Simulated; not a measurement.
Polarisabilities and homonuclear dispersion coefficients (atomic units). All-electron calculation, scalar-relativistic Kohn-Sham, exchange-only LDA, spin-polarised, spherical densities, finite nucleus; Fermi nuclear charge, rms radius of each element as measured or else 0.836 A^(1/3) + 0.57 fm. Program: a radial shooting solver on a logarithmic mesh with Libxc functionals. Response by self-consistent Sternheimer equations with the Hartree and adiabatic exchange-only LDA kernel, the relativistic mass of each level held fixed and spin-orbit coupling left out. "Uncoupled" leaves out the induced potential. Quadrupole and octupole values are given only where no p, d or f shell is open.

| species | configuration | alpha1 (bohr^3) | alpha1, uncoupled | alpha2 (bohr^5) | alpha3 (bohr^7) | C6 | C8 | recommended alpha1 |
|---|---|---|---|---|---|---|---|---|
| Zn | [Ar] 3d10 4s2 | 39.14 | 70.61 | 357.3 | 6209 | 285.9 | 14330 | 38.67 +/- 0.3 |
| Ga+ | [Ar] 3d10 4s2 | 17.23 | 31.10 | 80.08 | 698.2 | 87.31 | 2381 | - |
| Ge2+ | [Ar] 3d10 4s2 | 10.01 | 17.71 | 30.40 | 173.2 | 38.86 | 718.9 | - |
| As3+ | [Ar] 3d10 4s2 | 6.583 | 11.40 | 14.55 | 60.32 | 20.60 | 284.6 | - |
| Se4+ | [Ar] 3d10 4s2 | 4.650 | 7.903 | 7.956 | 25.49 | 12.11 | 132.0 | - |
| Br5+ | [Ar] 3d10 4s2 | 3.445 | 5.759 | 4.748 | 12.22 | 7.639 | 68.09 | - |
| Kr6+ | [Ar] 3d10 4s2 | 2.641 | 4.352 | 3.016 | 6.409 | 5.070 | 37.88 | - |
| Rb7+ | [Ar] 3d10 4s2 | 2.078 | 3.381 | 2.007 | 3.595 | 3.499 | 22.32 | - |
| Sr8+ | [Ar] 3d10 4s2 | 1.670 | 2.684 | 1.386 | 2.125 | 2.491 | 13.77 | - |

Recommended values: Schwerdtfeger and Nagle, table of static dipole polarisabilities (2023 update), measured or computed.

Time and hardware: 9 timed runs behind this took 0.53 to 0.63 s of wall time each (median 0.54 s), on one thread (processor not recorded).
